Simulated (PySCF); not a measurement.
Computed IR spectrum (relative IR intensity) of a molecule C3H9FOSi. Geometry: PBE-D3(BJ)/def2-SVP. One conformer was computed; it need not be the lowest. These are PySCF with PBE-D3(BJ)/def2-SVP values and carry that method's errors. Frequencies are harmonic and unscaled.

ν (cm⁻¹): 205 (w), 230 (vw), 255 (w), 301 (w), 315 (m), 351 (w), 718 (m), 737 (w), 753 (m), 827 (vs), 858 (s), 903 (m), 945 (m), 955 (w), 1023 (w), 1218 (vw), 1226 (m), 1382 (vw), 1427 (w), 2963 (w), 2968 (w), 3013 (vw), 3049 (w), 3060 (w), 3768 (m) (against the strongest line: vs over 80 %, s over 45 %, m over 15 %, w over 4 %, vw less)

### Question
Identify the compound among the candidates.
A. CC[Si@H](F)OC
B. C[C@@H](F)[C@@H](O)[SiH3]
C. CC[Si](C)(O)F
D. C[C@H](F)CO[SiH3]

### Answer
C, CC[Si](C)(O)F
